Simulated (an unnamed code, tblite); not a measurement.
Removing and adding an electron: GaH2(iPr) (C₃H₉Ga). Charge 0, multiplicity 1. Geometry: PBE0-D4/def2-SVP. The unnamed code, gas phase; energy differences of separate SCF runs; the oxidised species was run as a doublet alone; the reduced species was run as a doublet alone.

```xyz
13

Ga   -1.590    0.240    0.973
H    -2.604    1.426    1.200
H    -1.788   -1.107    1.778
C    -0.035    0.374   -0.262
C     0.007   -0.808   -1.228
C     1.255    0.469    0.553
H    -0.150    1.306   -0.843
H    -0.885   -0.859   -1.874
H     0.081   -1.769   -0.693
H     0.885   -0.744   -1.896
H     2.138    0.540   -0.109
H     1.279    1.353    1.212
H     1.407   -0.421    1.188
```

The xTB rows come from tblite.

(1) Estimate orbital energies and vertical ionisation energies and electron affinities at: GFN1-xTB; GFN2-xTB; PBE-D4/def2-TZVP; PBE-D4/def2-TZVPD; r2SCAN-D4/def2-TZVP; r2SCAN-D4/def2-TZVPD; PBE0-D4/def2-TZVP; PBE0-D4/def2-TZVPD.

Answers

(1) 
```tsv
level	−HOMO (eV)	vertical IE (eV)	−LUMO (eV)	vertical EA (eV)	HOMO–LUMO gap (eV)	remarks
GFN1-xTB	10.85	13.67	5.17	–	5.68	–
GFN2-xTB	10.29	13.07	5.67	–	4.62	–
PBE-D4/def2-TZVP	6.01	8.96	2.23	–	3.78	–
PBE-D4/def2-TZVPD	6.02	–	2.25	0.06	3.77	HOMO above zero (-1 doublet)
r2SCAN-D4/def2-TZVP	6.23	8.99	1.94	–	4.29	–
r2SCAN-D4/def2-TZVPD	6.22	–	1.94	0.07	4.28	HOMO above zero (-1 doublet)
PBE0-D4/def2-TZVP	7.16	9.13	1.41	–	5.75	–
PBE0-D4/def2-TZVPD	7.16	–	1.44	-0.02	5.72	HOMO above zero (-1 doublet)
```

   A HOMO above zero means that the electron is unbound at that level or that self-interaction error raises the level; the energy of removing that electron tells which. Raw xTB energy differences between charge states are shifted by several eV; the methods need an empirical correction for them. A negative affinity means that the extra electron isn't bound; its size then hangs on the basis.

Timing (inputs of 13 atoms): wall time on Arm Neoverse V1. For example: PBE-D4/def2-TZVPD single point in the unnamed code (2 runs), 3.5 to 7 s each on 4 threads; r2SCAN-D4/def2-TZVP single point in the unnamed code (2 runs), 4.5 to 9 s each on 4 threads; r2SCAN-D4/def2-TZVPD single point in the unnamed code (2 runs), 7 to 15 s each on 4 threads. The times give a sense of scale, and aren't a controlled comparison. The hosts were shared, so the times are rough. The unnamed code was a development build.
